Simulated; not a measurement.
Reactions of `O[SiH2]S[Si](O)(O)O`.

Computed with an electronic-structure code on PBE0-D4/def2-TZVP structures; ΔE is electronic, products minus reactants. CBS: MP2 limit from def2 TZ/QZ plus the TZ coupled-cluster correction, frozen cores. This one scheme is used for every species. DFT in def2-TZVPP. def2 core potentials past Kr. For Ga, I outer-core shells are correlated without core-valence functions, which leaves a few kJ/mol of doubt a bond. Scalar relativity is left out up to krypton. One conformer a species, not always the lowest. Close contacts that the SMILES don't draw, and that count in the energies: Ga···O 2.20 Å in `O[Si](O)(O)[O][GaH2]`.

| reaction | B2PLYP (kJ/mol) | CCSD/CBS(def2) (kJ/mol) | ωB97M-V (kJ/mol) | MP2/CBS(def2) (kJ/mol) | CCSD(T)/CBS(def2) (kJ/mol) |
| --- | --- | --- | --- | --- | --- |
| `O[SiH2]S[Si](O)(O)O` + `FBS` → `O[SiH2]SBF` + `O[Si](O)(O)S` | 13 | 13 | 19 | 16 | 16 |
| `O[SiH2]S[Si](O)(O)O` + H–F → `O[SiH2]F` + `O[Si](O)(O)S` | -86 | -79 | -73 | -66 | -72 |
| `O[SiH2]S[Si](O)(O)O` + H₂ → `O[SiH3]` + `O[Si](O)(O)S` | 53 | 56 | 66 | 74 | 64 |
| `O[SiH2]S[Si](O)(O)O` + `CCO` → `CCO[Si](O)(O)O` + `O[SiH2]S` | -52 | -52 | -44 | -41 | -46 |
| `O[SiH2]S[Si](O)(O)O` + `N[SiH2]N` → `N[SiH2]N[SiH2]O` + `O[Si](O)(O)S` | -1 | 0 | 6 | 8 | 4 |
| `O[SiH2]S[Si](O)(O)O` + `[OH][GaH2]` → `O[Si](O)(O)[O][GaH2]` + `O[SiH2]S` | -73 | -76 | -69 | -65 | -71 |
| `O[SiH2]S[Si](O)(O)O` + `CN[SiH2]F` → `CN([SiH2]O)[SiH2]F` + `O[Si](O)(O)S` | 6 | 5 | 11 | 10 | 7 |
| `O[SiH2]S[Si](O)(O)O` + `[OH][Al]([F])[Cl]` → `O[Si](O)(O)[O][Al]([F])[Cl]` + `O[SiH2]S` | -72 | -73 | -61 | -59 | -66 |
| `O[SiH2]S[Si](O)(O)O` + `[OH][AlH2]` → `O[Si](O)(O)[O][AlH2]` + `O[SiH2]S` | -73 | -73 | -61 | -59 | -66 |
| `O[SiH2]S[Si](O)(O)O` + HI → `O[SiH2]I` + `O[Si](O)(O)S` | -17 | -18 | -8 | -17 | -14 |

Largest T1 diagnostic: 0.015, for `[OH][GaH2]`.

Wall-clock times of runs on species here (2 to 15 atoms): PBE0-D4/def2-TZVPP single point (23 runs), 0.05 to 15 s each on 2 to 4 threads, plus one NVIDIA H100 GPU for 4 of the runs; PBE0-D4/def2-TZVP vibrational analysis (19 runs), 0.15 s to 6 min each on 2 to 4 threads, plus one NVIDIA H100 GPU for 3 of the runs. They ran on various AMD EPYC, Arm Neoverse and Intel Xeon processors (where recorded). Some hosts and some GPUs were shared, and the program was a development build.
